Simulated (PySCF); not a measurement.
Ligand exchange on a metal centre used in film growth or etching (Hf CH3-H). All species are isolated molecules in the gas phase. One relaxed conformer stands for each flexible species; it need not be the lowest.

These are B3LYP-D3(BJ)/def2-TZVP // r2SCAN-D4/def2-SVP run with PySCF 2.14.0 values and carry that method's errors. All candidates: neutral, multiplicity 1. B3LYP has the VWN-RPA correlation part, as in Gaussian. 

```yaml
LUMO: -2.34 eV
HOMO–LUMO gap: 5.93 eV
HOMO: -8.27 eV
```

**Question.** Identify which member has these values.
(A) [Hf(H)4]
(B) [Hf(CH3)2(H)2]
(C) [Hf(CH3)3(H)]

**Answer.** A, [Hf(H)4]. The others give [Hf(CH3)3(H)]: -0.95 eV, 6.39 eV, -7.34 eV; [Hf(CH3)2(H)2]: -1.49 eV, 6.08 eV, -7.57 eV
